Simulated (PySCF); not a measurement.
BeCl₂, SMILES [Be]([Cl])[Cl]. Heavy atoms are numbered as in [Be:1]([Cl:2])[Cl:3].

Coordinates come from a B3LYP-D3(BJ)/def2-TZVP optimisation. The isomer is the one that the SMILES or the coordinates give; other isomers of the formula were not compared.

All values below come from B3LYP/def2-TZVPD (PySCF).

Mulliken values depend strongly on the basis, most of all with diffuse functions as here. Atomic charges (e), one atom of each kind:

| atom | Mulliken | IAO | meta-Löwdin |
|---|---|---|---|
| Be1 | 0.05 | 1.52 | 1.34 |
| Cl2 | -0.02 | -0.76 | -0.67 |
